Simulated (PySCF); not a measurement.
Constitutional and geometric isomers with formula C2H4BN. Isolated molecules, 0 K electronic values unless said otherwise. One relaxed conformer stands for each flexible species; it need not be the lowest. Strings in code marks are SMILES. All members: neutral, multiplicity 1. Level: CAM-B3LYP-D3(BJ)/def2-TZVP (PySCF), beside PBE-D3(BJ)/def2-TZVP // CAM-B3LYP-D3(BJ)/def2-TZVP (PySCF) at the same geometries.  Orbital energies are measured against the vacuum level.

| species | HOMO, PBE (eV) | HOMO, CAM-B3LYP-D3(BJ) (eV) |
|---|---|---|
| `C=CB=N` (C–C–B–N torsion 179°) | -6.51 | withheld |
| `NC1=CB1` (H–N–C–C torsion 0°) | -6.05 | -8.45 |
| `BN=C=C` (H–B–N–C torsion 158°) | -6.01 | -8.27 |
| `B=NC=C` (B–N–C–C torsion 180°) | -5.86 | -8.12 |
| `[H]/B=C/N=C` (B–C–N–C torsion 180°) | -5.50 | -7.64 |
| `CB=C=N` | -4.30 | -6.72 |

Question: Fit y = a + b·x, y being the HOMO at the first level, to the 5 complete rows by least squares, with x = the PBE value in eV. Give a, b and the rms residual, and predict the withheld value.

Answer: Means of the 5 rows: x̄ = -5.544, ȳ = -7.84 eV. Σ(x − x̄)² = 2.1225 and Σ(x − x̄)(y − ȳ) = 1.9996, so b = 0.942 and a = ȳ − b·x̄ = -2.618 eV. The rms residual is 0.096 eV. At x = -6.51 the line gives -8.75 eV, outside the range of the fitted rows. The run for `C=CB=N` (C–C–B–N torsion 179°) gave -9.03 eV, so the line is off by 0.28 eV, more than twice the rms residual.

Codes: PySCF.
